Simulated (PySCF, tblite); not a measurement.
Isomers of C5H9ClSi2. Computed with GFN2-xTB (tblite): harmonic, unscaled wavenumbers at the GFN2-xTB geometry, gas phase. Against measured fundamentals such values can be off by several per cent, at times by over 20. Modes of hydrogen on silicon can be 10 to 20 % off. One conformer each.

Electronic energies: PBE0-D3(BJ)/def2-SVP at its own geometries (PySCF, gas phase).

| SMILES | electronic energy, lowest = 0 (kJ/mol) |
| --- | --- |
| [SiH3]C[Si]1(Cl)C=CC=C1 | 0.0 |
| ClC[SiH]1C=C[SiH2]C=C1 | 159.0 |
| C#C[Si@]1(Cl)CCC[SiH2]1 | 71.5 |
| C#C[C@@H]1[SiH2]C[Si@@H]1CCl | 245.5 |
| CC#C[SiH2]/C(Cl)=C\[SiH3] | 308.8 |
| CC#C[SiH2]/C(Cl)=C/[SiH3] | 299.9 |

Problem. How do GFN2-xTB zero-point energies change the relative energies?

Solution. 
```
                      SMILES  ZPE (kJ/mol)  of it from modes above 1550 cm⁻¹  electronic (kJ/mol)  with ZPE, lowest = 0 (kJ/mol)  lowest mode (cm⁻¹)  rings
     [SiH3]C[Si]1(Cl)C=CC=C1         306.9                             169.2                  0.0                            0.0                  33      1
     C#C[Si@]1(Cl)CCC[SiH2]1         315.6                             166.3                 71.5                           80.2                  54      1
      ClC[SiH]1C=C[SiH2]C=C1         304.0                             166.2                159.0                          156.1                  34      1
C#C[C@@H]1[SiH2]C[Si@@H]1CCl         299.6                             164.2                245.5                          238.2                  33      1
   CC#C[SiH2]/C(Cl)=C/[SiH3]         285.3                             162.9                299.9                          278.3                  17      0
   CC#C[SiH2]/C(Cl)=C\[SiH3]         284.7                             162.5                308.8                          286.6                 20i      0
```

The zero-point energies span 30.9 kJ/mol, from `CC#C[SiH2]/C(Cl)=C\[SiH3]` to `C#C[Si@]1(Cl)CCC[SiH2]1`. Slightly imaginary modes are left out of the zero-point energy: `CC#C[SiH2]/C(Cl)=C\[SiH3]` 19.8i, 18.0i cm⁻¹. The order is unchanged.

Problem. And how do the electronic energies of GFN2-xTB itself compare?

Solution. `[SiH3]C[Si]1(Cl)C=CC=C1` 0.0; `C#C[Si@]1(Cl)CCC[SiH2]1` 42.2; `ClC[SiH]1C=C[SiH2]C=C1` 158.7; `C#C[C@@H]1[SiH2]C[Si@@H]1CCl` 217.7; `CC#C[SiH2]/C(Cl)=C/[SiH3]` 155.0; `CC#C[SiH2]/C(Cl)=C\[SiH3]` 160.6 kJ/mol, lowest = 0. Against the energies above, taken from the same isomer `[SiH3]C[Si]1(Cl)C=CC=C1`, the largest difference is 148.2 kJ/mol. The two levels were optimised apart and needn't hold the same conformer.

Problem. What do entropy and thermal enthalpy add at 298.15 K and 1 bar (rigid rotor, harmonic oscillator, one conformer each)?

Solution. 
| SMILES | point group | symmetry number | S (J/(mol K)) | H − H(0) (kJ/mol) | ZPE + H − H(0) − TS (kJ/mol) |
| --- | --- | --- | --- | --- | --- |
| [SiH3]C[Si]1(Cl)C=CC=C1 | C1 | 1 | 436.0 | 30.83 | 207.7 |
| C#C[Si@]1(Cl)CCC[SiH2]1 | C1 | 1 | 431.9 | 31.27 | 218.1 |
| ClC[SiH]1C=C[SiH2]C=C1 | Cs | 1 | 427.5 | 30.03 | 206.6 |
| C#C[C@@H]1[SiH2]C[Si@@H]1CCl | C1 | 1 | 448.7 | 32.45 | 198.2 |

Not tabulated: `CC#C[SiH2]/C(Cl)=C/[SiH3]` (lowest mode only 17 cm⁻¹); `CC#C[SiH2]/C(Cl)=C\[SiH3]` (lowest mode only 20i cm⁻¹).

Wall-clock times with 17 atoms in the input: PBE0-D3(BJ)/def2-SVP geometry optimisation in PySCF (6 runs), 82 s to 5.1 min each. They ran on one thread of Arm Neoverse N1 or Arm Neoverse V2. Each time covers all that its run computed. The hosts were shared, so the times are rough.
